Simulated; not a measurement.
C2H4NO, charge -1, singlet, geometry from GFN2-xTB (a state made from the parent by changing its charge) (a gas-phase anion, which may not be bound at this level); CCSD(T)/def2-SV(P).

Input for the program:
Input:
```yaml
crystal:
  periodic: [false, false, false]
  atoms:
    - {symbol: C, position_ang: [-1.44487936, -0.18709527, -0.02399125]}
    - {symbol: N, position_ang: [-0.22781840, -0.42226441, -0.76011972]}
    - {symbol: C, position_ang: [0.86541682, 0.00123629, -0.19983620]}
    - {symbol: O, position_ang: [1.08476800, 0.58714188, 0.87877239]}
    - {symbol: H, position_ang: [-2.13293405, 0.43677800, -0.61660762]}
    - {symbol: H, position_ang: [-1.95868284, -1.14153000, 0.17227513]}
    - {symbol: H, position_ang: [-1.26945368, 0.31497233, 0.93996707]}
    - {symbol: H, position_ang: [1.75443052, -0.23635047, -0.86201101]}
basis:
  gaussian:
    orbitals: def2-SV_P_.json
total_charge: -1
magnetization: {spin_polarized: false}
correlation: {method: ccsd_t, electrons: outside_noble_gas}
```
The basis file holds def2-SV(P) in the JSON format of the Basis Set Exchange.

What the program printed (banner, timings and long lists left out):

```
Functional definition: HF
692 factors; integrals over basis functions are off by at most 7.9e-4 eV
mean field evaluation 1: about -5635.5170 eV, gradient 3.0e1 eV
mean field evaluation 2: about -5635.5221 eV, gradient 3.0e1 eV
mean field evaluation 4: about -5637.6122 eV, gradient 3.9e0 eV
mean field evaluation 8: about -5637.6511 eV, gradient 4.7e-4 eV
mean field evaluation 16: about -5637.6448 eV, gradient 2.6e-1 eV
mean field -5637.65111338 eV, -207.1798570794 hartree, gradient 1.2e-6 eV, S^2 0.000000; 0 other end points of the search recorded, 0 dependent functions left out
4 core orbitals not correlated
reference -5637.65111338 eV, -207.1798570794 hartree; 12, 12 occupied and 48, 48 virtual orbitals, 692 factors
second order -16.22356569 eV of doubles, -0.00000000 eV of singles
cycle   1  -16.30005847 eV  change   -7.6e-2 eV  update   1.1e-1
cycle   2  -16.78524948 eV  change   -4.9e-1 eV  update   3.4e-2
cycle   3  -16.92148107 eV  change   -1.4e-1 eV  update   1.9e-2
cycle   4  -16.91837704 eV  change    3.1e-3 eV  update   4.9e-3
cycle   5  -16.91541303 eV  change    3.0e-3 eV  update   2.0e-3
cycle   6  -16.91566300 eV  change   -2.5e-4 eV  update   6.1e-4
cycle   7  -16.91521940 eV  change    4.4e-4 eV  update   1.8e-4
cycle   8  -16.91516360 eV  change    5.6e-5 eV  update   6.1e-5
cycle   9  -16.91517846 eV  change   -1.5e-5 eV  update   3.1e-5
cycle  10  -16.91518359 eV  change   -5.1e-6 eV  update   1.1e-5
perturbative correction -0.55223532 eV, -0.0202942738 hartree
Total energy: -5655.11853229 eV, -207.8217728845 hartree
```
